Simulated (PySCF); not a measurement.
Vertical excitation energies

Zr(C5H4B(OH)2)Cl3, C5H6BCl3O2Zr (singlet state).
SMILES: `OB(O)[c-]12->[Zr+]345([Cl])([Cl])([Cl])<-[cH]([cH]->3[cH]->41)[cH]->52`

Method used: TDDFT B3LYP/def2-SVPD, vertical, gas phase, core orbitals frozen in the response, def2 core potentials past Kr in PySCF 2.14.0, density-fitted response routines. Isolated species at its PBE0-D3(BJ)/def2-SVP geometry, gas phase. Spin–orbit coupling is left out.

```
state  E (eV)  λ (nm)  ν̃ (cm⁻¹)       f  |μ| (D)   main configurations (H = HOMO, L = LUMO)
   S1    4.28   289.4      34560  0.0026     0.40                   H-1→L (55%), H→L+1 (44%)
   S2    4.32   287.3      34800   0.016     0.98                                  H→L (92%)
   S3    4.48   277.0      36100   0.023     1.17                   H→L+1 (50%), H-1→L (38%)
   S4    4.52   274.2      36470   0.014     0.89                              H-1→L+1 (85%)
   S5    4.71   263.1      38010   0.023     1.12                                H→L+2 (91%)
   S6    4.76   260.6      38370   0.026     1.20                              H-1→L+2 (92%)
   S7    5.31   233.4      42840   0.027     1.16                                H-2→L (86%)
   S8    5.43   228.2      43820   0.023     1.06                  H-2→L+1 (77%), H-4→L (9%)
   S9    5.56   223.1      44830  0.0004     0.14  H-2→L+2 (41%), H-3→L (40%), H-4→L+1 (12%)
  S10    5.60   221.6      45130  0.0019     0.30  H-4→L (40%), H-2→L+2 (30%), H-3→L+1 (12%)
```

Triplets, Tamm–Dancoff:

```
state  E (eV)  λ (nm)  main configurations (H = HOMO, L = LUMO)
   T1    3.96   313.1                    H→L (64%), H-1→L (31%)
   T2    3.98   311.4                    H-1→L (66%), H→L (31%)
   T3    4.12   300.6                H→L+1 (63%), H-1→L+1 (33%)
   T4    4.16   297.9                H-1→L+1 (62%), H→L+1 (34%)
```

The lowest singlet comes at 289 nm (413 kJ/mol) in the ultraviolet; it is very weak; its leading configuration is HOMO-1→LUMO (55%). The largest oscillator strength of a single state is 0.027. For S1 the Löwdin share of zirconium is at most 11% in HOMO-1 and 51% in LUMO (ligand-to-metal charge transfer by this measure). Weighted by f, the mean energy of these states is 4.84 eV. Of the 10 states listed, 7 reach f = 0.01 and 1 stays under 0.0005. Singlets were solved by full linear response, triplets in the Tamm–Dancoff approximation.

The TDDFT B3LYP/def2-SVPD run behind this (18 atoms in its input) needed 4 min of wall time on one thread of Arm Neoverse V1, with a peak memory of 1.6 GiB. The host was shared, so the time is rough.
